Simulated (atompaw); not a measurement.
## Pseudopotential generation for sulfur: PAW (atompaw), LDA (PW92), non-relativistic.

| Property | Result |
| --- | --- |
| Element | sulfur |
| Generator | atompaw 4.2.0.5 |
| Type | PAW |
| Functional | LDA (PW92) |
| Relativity | non-relativistic |
| Frozen core | [Ne] |
| Valence charge | 6 |
| Reference configuration | 3s2 3p3.5 (charge +0.5) |
| Partial waves | 3s (bound): rc 1.65 bohr; 3s channel at 0.3 Ry: rc 1.65 bohr; 3p (bound): rc 1.65 bohr; 3p channel at 2.55 Ry: rc 1.65 bohr |
| Local potential | troulliermartins scheme with l = 2 at 0 Ry, radius 1.65 bohr |
| Core correction | smooth core density matched at 1.60 bohr |
| Augmentation charge | besselshape compensation charge, radius 1.45 bohr; PAW radius 1.65 bohr; waves and projectors: custom rrkj gramschmidtortho |

All-electron outer shells of the reference configuration (LDA (PW92), non-relativistic, ld1.x):

```
shell  level (eV)  outermost node (bohr)  outermost maximum (bohr)
   3s      -22.13                   0.60                      1.40
   3p      -11.80                   0.58                      1.57
```

(1) Estimate the cutoffs (Ry, on a coarse ladder) from which the occupation-weighted sum of valence levels, in a spherical-Bessel basis at the reference potential, stays within 10 and 1 mRy of its value at 400 Ry.

(2) Does the potential have ghost states?

(3) Is the overlap operator S = 1 + Σ q|β⟩⟨β| positive definite (Bessel basis up to 400 Ry)?

(4) Which valence shell sets the plane-wave cutoff?

## Answers

(1) 18 Ry and 30 Ry.

(2) No extra level below or beside the all-electron valence levels (s, p, d, f tested).

(3) Yes: its lowest eigenvalue is 0.39 (s channel).

(4) 3p: its level needs 25 Ry to come within 1 mRy, against 8 Ry for 3s.

Timing: the atompaw run behind this took 0.29 s (wall time) on one thread (processor not recorded).
